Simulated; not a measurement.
Polarisabilities and homonuclear dispersion coefficients (atomic units). Code: a radial shooting solver on a logarithmic mesh with Libxc functionals. Model: scalar-relativistic Kohn-Sham, LB94 model potential, spin-polarised, spherical densities, finite nucleus; open shells are filled with parallel spins first (spin-orbit coupling, left out, can overturn this in heavy ions); Fermi nuclear charge, rms radius of each element as measured or else 0.836 A^(1/3) + 0.57 fm. Response by self-consistent Sternheimer equations with the Hartree and adiabatic LDA kernel, the relativistic mass of each level held fixed and spin-orbit coupling left out. For heavy and open-shell atoms this level of theory can miss by tens of per cent. "Uncoupled" leaves out the induced potential. Quadrupole and octupole values are given only where no p, d or f shell is open.

| species | configuration | alpha1 (bohr^3) | alpha1, uncoupled | alpha2 (bohr^5) | alpha3 (bohr^7) | C6 | C8 | recommended alpha1 |
|---|---|---|---|---|---|---|---|---|
| Cu | [Ar] 3d10 4s1 | 29.20 | 42.96 | 208.4 | 2738 | 162.5 | 6158 | 46.5 +/- 0.5 |
| Pt3+ | [Xe] 4f14 5d7 | 6.255 | 9.741 | - | - | 36.15 | - | - |
| F3+ | [He] 2s2 2p2 | 0.9450 | 1.381 | - | - | 0.8372 | - | - |
| V | [Ar] 3d3 4s2 | 69.60 | 126.5 | - | - | 664.8 | - | 87 +/- 10 |
| He | [He] | 1.390 | 1.524 | 2.562 | 11.08 | 1.468 | 14.69 | 1.38375 +/- 2e-05 |
| Pa3+ | [Rn] 5f2 | 11.73 | 23.87 | - | - | 79.61 | - | - |
| In | [Kr] 4d10 5s2 5p1 | 50.82 | 76.74 | - | - | 467.2 | - | 65 +/- 4 |

Recommended values: Schwerdtfeger and Nagle, table of static dipole polarisabilities (2023 update), measured or computed.

Time and hardware: 7 timed runs behind this took 0.12 to 2.3 s of wall time each (median 0.9 s), on one thread (processor not recorded).
